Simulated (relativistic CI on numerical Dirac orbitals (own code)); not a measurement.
## Line list: Electric-dipole lines, Fr25+

Calculated at this level of theory: Dirac-Coulomb-Breit CI, separate exchange-only KLI orbitals for each configuration, model QED, unscaled Slater integrals (own radial code, finite nucleus).

Configuration list (outside the closed core [Kr] 4d10): 4f14 5s2, 4f14 5s 5p, 4f14 5s 5d, 4f13 5s2 5p, 4f14 5s 5f, 4f14 5p 5d, 4f14 5s 5g, 4f13 5s2 5d, 4f14 5s 6s, 4f14 5s 6p, 4f14 5p 5g, 4f14 5d 5f, 4f13 5s2 5f, 4f13 5s2 6s, 4f14 5s 6d, 4f13 5s2 6p, 4f14 5p2, 4f13 5p3, 4f13 5p2 5d, 4f14 5d2, 4f13 5p 5d2, 4f13 5d3, 4f14 5f2, 4f13 5p 5f2, 4f13 5d 5f2, 4f14 5p 5f, 4f13 5p2 5f, 4f13 5p 5d 5f, 4f14 5g2, 4f13 5p 5g2, 4f13 5d 5g2, 4f14 5d 5g, 4f13 5p 5d 5g, 4f13 5d2 5g. Double excitations out of closed p, d and f shells are left out; levels of such configurations are missing from the list, as are those of other unlisted configurations, and high levels can miss mixing partners. These lack a partner that the ground configuration has and come out too high: 4f13 5s2 6s, 4f13 5s2 6p, 4f13 5s2 5f.

```csv
λ vac (nm),Lower,Upper,A (s⁻¹),log gf,S velocity/length
8.5743,4f13 5s2 5p 3G_4 [8],4f13 5s2 5d 3G°_4 [34],3.10e+11,0.49,0.96
8.5846,4f13 5s2 5p 3D_3 [7],4f13 5s2 5d 3F°_3 [33],4.07e+11,0.50,0.96
8.6765,4f13 5s2 5p 3G_3 [9],4f13 5s2 5d 3H°_4 [36],5.26e+11,0.73,0.95
8.6906,4f13 5s2 5p 3G_4 [8],4f13 5s2 5d 3H°_5 [32],5.37e+11,0.83,0.95
8.7474,4f13 5s2 5p 3D_3 [7],4f13 5s2 5d 3P°_2 [31],5.30e+11,0.48,0.94
8.9032,4f14 5s 5p 3P°_1 [3],4f14 5s 5d 3D_2 [20],3.56e+11,0.33,1.00
8.9839,4f14 5p2 1D_2 [12],4f14 5p 5d 3F°_3 [52],4.23e+11,0.55,1.13
10.435,4f13 5s2 5d 3H°_5 [32],4f13 5s2 5f 3I_6 [113],4.74e+11,1.00,0.99
10.916,4f14 5s 5d 3D_3 [23],4f14 5s 5f 3F°_4 [67],6.22e+11,1.00,1.03
11.066,4f13 5s2 5d 3H°_6 [38],4f13 5s2 5f 3I_7 [120],4.34e+11,1.08,0.98
11.072,4f13 5s2 5d 3H°_5 [47],4f13 5s2 5f 3I_6 [152],4.32e+11,1.01,0.99
11.363,4f14 5s 5d 1D_2 [25],4f14 5s 5f 1F°_3 [70],6.35e+11,0.93,1.10
11.367,4f14 5s2 1S_0 [1],4f14 5s 5p 1P°_1 [5],3.27e+11,0.28,0.98
11.710,4f14 5s 5f 1F°_3 [70],4f14 5p 5f 1G_4 [186],8.27e+11,1.18,1.00
11.783,4f14 5s 5p 1P°_1 [5],4f14 5s 5d 1D_2 [25],4.82e+11,0.70,1.03
11.919,4f14 5s 5f 3F°_4 [67],4f14 5p 5f 3G_5 [180],5.96e+11,1.15,1.01
12.012,4f13 5s2 5p 3G_5 [13],4f13 5s2 5d 3H°_6 [38],2.77e+11,0.89,0.93
12.015,4f13 5s2 5p 3G_4 [19],4f13 5s2 5d 3H°_5 [47],2.76e+11,0.82,0.93
12.031,4f13 5s2 5p 3F_4 [16],4f13 5s2 5d 3G°_5 [43],1.93e+11,0.66,0.92
12.078,4f14 5s 5p 3P°_2 [4],4f14 5s 5d 3D_3 [23],2.64e+11,0.61,1.00
```

Terms are leading LS components. Brackets give the number of a level in order of energy, since labels repeat. The list gives strong lines, with weight on those to low levels, among the lowest 400 of 10579 levels, so that lines to higher ones, which can be the strongest, are missing. Levels whose partners in the same complex of configurations lie outside the list can be far off, and so can their lines. Rates are taken at the computed energies, electric ones in the length gauge. A velocity-to-length ratio far from 1 marks an uncertain rate.

At this charge energies of transitions that change n are usually good to better than 1 %, and those within a shell (Δn = 0) to a few per cent.

LS names give the leading component of a level, which can be under half, so a name can repeat, a term be missing and a line seem to break the LS rules.

Cost: the run behind this took 28 s (wall time) on one thread of Arm Neoverse N1. The host was shared, so the time is rough.
